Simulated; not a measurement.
Results of a calculation; reference values are marked as such.
Hg V, configuration [Xe] 4f14 5d7.75 6p0.25 (fractional occupations, a model configuration).

Code: a radial shooting solver on a logarithmic mesh with Libxc functionals. Model: scalar-relativistic Kohn-Sham, PW91, spin-polarised, spherical densities, finite nucleus; open shells are filled with parallel spins first (spin-orbit coupling, left out, can overturn this in heavy ions); Fermi nuclear charge, rms radius 5.4648 fm.

Energy parts (Ry):
| part | energy |
|---|---|
| total | -39230.7944 |
| kinetic | 44012.3849 |
| electron-nucleus | -97414.9878 |
| Hartree | 14912.5077 |
| exchange-correlation | -740.6992 |

Orbitals (lengths in bohr, moments of r in powers of bohr; r(90%) holds 90 % of the orbital's charge):
orbital  occ.  eigenvalue (Ry)      <r>      <r^2>  r(90%)
1s up       1        -6114.751  0.01659  0.0003809  0.0304
1s down     1        -6114.751  0.01659  0.0003809  0.0304
2s up       1        -1087.045  0.06994   0.005797   0.109
2s down     1        -1087.030  0.06993   0.005797   0.109
2p up       3        -938.2989  0.06328   0.004897   0.103
2p down     3        -938.2860  0.06328   0.004897   0.103
3s up       1        -260.9264   0.1807    0.03734   0.265
3s down     1        -260.9201   0.1807    0.03734   0.265
3p up       3        -217.9269   0.1821    0.03848   0.272
3p down     3        -217.9198   0.1821    0.03847   0.272
3d up       5        -172.5869   0.1650    0.03187   0.256
3d down     5        -172.5754   0.1650    0.03187   0.256
4s up       1        -60.39296   0.3993     0.1799   0.572
4s down     1        -60.37741   0.3993     0.1799   0.572
4p up       3        -46.28681   0.4254     0.2056   0.617
4p down     3        -46.27215   0.4254     0.2056   0.616
4d up       5        -29.52331   0.4489     0.2327   0.669
4d down     5        -29.50629   0.4487     0.2325   0.669
5s up       1        -12.55348   0.8976     0.9024    1.28
5s down     1        -12.45464   0.8954     0.8980    1.28
4f up       7        -10.93829   0.4822     0.2804   0.771
4f down     7        -10.91525   0.4813     0.2792   0.769
5p up       3         -8.72346    1.025      1.184    1.48
5p down     3         -8.60400    1.023      1.179    1.48
5d up       5         -4.35867    1.330      2.027    1.98
5d down  2.75         -4.22424    1.333      2.040    1.99
6s up       0         -3.46135    2.092      4.877    2.97
6s down     0         -3.36787    2.115      4.980    3.01
6p up    0.25         -2.59525    2.509      7.020    3.58
6p down     0         -2.52653    2.524      7.078    3.57
5f up       0         -1.42432    2.946      10.01    4.48

The highest occupied level is 6p up at -35.310 eV. The configuration is held as typed, so some empty levels lie below it. The spin density at the nucleus is -15.08 e/bohr^3 (1s -0.31, 2s -1.98, 3s 0.09, 4s 2.19, 5s -15.07).

Timing: the run behind this needed 0.31 s on one thread (processor not recorded).
